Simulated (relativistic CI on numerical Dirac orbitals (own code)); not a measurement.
# Electric-dipole lines of Cn³⁷⁺

Computed by Dirac-Coulomb-Breit CI, orbitals from a KLI potential per configuration, model QED (radiative potential, 1s self-energy scaled to tabulated hydrogen-like ionisation energies up to Z = 110 and extrapolated), unscaled Slater integrals (own radial code, finite nucleus).

Configurations in the expansion (outside the closed core [Kr] 4d10 4f14): 5s²5p⁶5d⁷, 5s²5p⁶5d⁶5f, 5s²5p⁵5d⁸, 5s²5p⁴5d⁹, 5s²5p⁶5d⁶5g, 5s²5p⁶5d⁶6s, 5s5p⁶5d⁸, 5s²5p⁶5d⁵5f6s, 5s²5p⁶5d⁶6p, 5s²5p⁶5d⁵6s², 5p⁶5d⁹, 5s²5p⁶5d⁶6d, 5s²5p⁶5d⁵6p², 5s5p⁵5d⁹, 5s²5p⁶5d⁶7s, 5s5p⁶5d⁶6s². Levels of other configurations are missing.

```csv
λ vac (Å),Lower,Upper,A (s⁻¹),log gf,S velocity/length
44.857,5s²5p⁶5d⁷ ⁴F9/2 [1],5s²5p⁶5d⁶5f ⁴G°11/2 [196],9.79e+12,1.55,0.68
44.894,5s²5p⁶5d⁷ ⁴F9/2 [1],5s²5p⁶5d⁶5f ⁴F°9/2 [195],9.44e+12,1.46,0.68
44.937,5s²5p⁶5d⁷ ⁴F9/2 [1],5s²5p⁶5d⁶5f ⁴D°7/2 [194],8.93e+12,1.33,0.68
53.911,5s²5p⁶5d⁷ ⁴F9/2 [5],5s²5p⁶5d⁶5f ⁴F°9/2 [185],3.32e+11,0.16,0.68
54.142,5s²5p⁶5d⁷ ⁴P5/2 [7],5s²5p⁶5d⁶5f ⁴D°7/2 [186],7.51e+11,0.42,0.64
54.640,5s²5p⁶5d⁷ ²H11/2 [9],5s²5p⁶5d⁶5f ⁴F°9/2 [185],5.76e+11,0.41,0.61
54.661,5s²5p⁶5d⁷ ²H11/2 [9],5s²5p⁶5d⁶5f ²I°11/2 [184],5.46e+11,0.47,0.65
54.814,5s²5p⁶5d⁷ ²F7/2 [10],5s²5p⁶5d⁶5f ²H°9/2 [188],4.23e+11,0.28,0.63
54.862,5s²5p⁶5d⁷ ⁴F9/2 [5],5s²5p⁶5d⁶5f ²F°7/2 [169],3.01e+11,0.04,0.62
55.028,5s²5p⁶5d⁷ ⁴F7/2 [4],5s²5p⁶5d⁶5f ²G°9/2 [157],3.01e+11,0.14,0.65
55.161,5s²5p⁶5d⁷ ⁴F9/2 [5],5s²5p⁶5d⁶5f ²H°11/2 [163],4.03e+11,0.34,0.64
55.259,5s²5p⁶5d⁷ ²H11/2 [9],5s²5p⁶5d⁶5f ²K°13/2 [174],5.41e+11,0.54,0.63
55.284,5s²5p⁶5d⁷ ⁴F7/2 [4],5s²5p⁶5d⁶5f ²D°5/2 [152],3.47e+11,-0.02,0.60
55.316,5s²5p⁶5d⁷ ⁴F9/2 [1],5s²5p⁶5d⁶5f ⁴G°11/2 [47],5.20e+11,0.46,0.64
55.334,5s²5p⁶5d⁷ ²D5/2 [3],5s²5p⁶5d⁶5f ⁴F°7/2 [54],4.80e+11,0.25,0.64
55.388,5s²5p⁶5d⁷ ⁴F7/2 [4],5s²5p⁶5d⁶5f ⁴G°7/2 [150],2.98e+11,0.04,0.65
55.547,5s²5p⁶5d⁷ ²D5/2 [3],5s²5p⁶5d⁶5f ²F°5/2 [53],3.58e+11,0.00,0.66
55.642,5s²5p⁶5d⁷ ²P3/2 [2],5s²5p⁶5d⁶5f ²F°5/2 [50],3.44e+11,-0.02,0.64
55.893,5s²5p⁶5d⁷ ⁴F9/2 [1],5s²5p⁶5d⁶5f ²G°9/2 [46],4.62e+11,0.34,0.63
56.632,5s²5p⁶5d⁷ ⁴F9/2 [1],5s²5p⁵5d⁸ ⁴D°7/2 [43],4.23e+11,0.21,0.60
```

Terms are leading LS components. Brackets give the number of a level in order of energy, since labels repeat. The list gives strong lines, with weight on those to low levels, among the lowest 200 of 2878 levels, so that lines to higher ones, which can be the strongest, are missing. Levels whose partners in the same complex of configurations lie outside the list can be far off, and so can their lines. Rates are taken at the computed energies, electric ones in the length gauge. A velocity-to-length ratio far from 1 marks an uncertain rate.

At this charge energies of transitions that change n are usually good to better than 1 %, and those within a shell (Δn = 0) to a few per cent. Terms inside the open d or f shell come out 10 to 20 % too wide with unscaled integrals.

LS names give the leading component of a level, which can be under half, so a name can repeat, a term be missing and a line seem to break the LS rules.

The calculation behind this needed 1.6 s of wall time on one thread (processor not recorded).
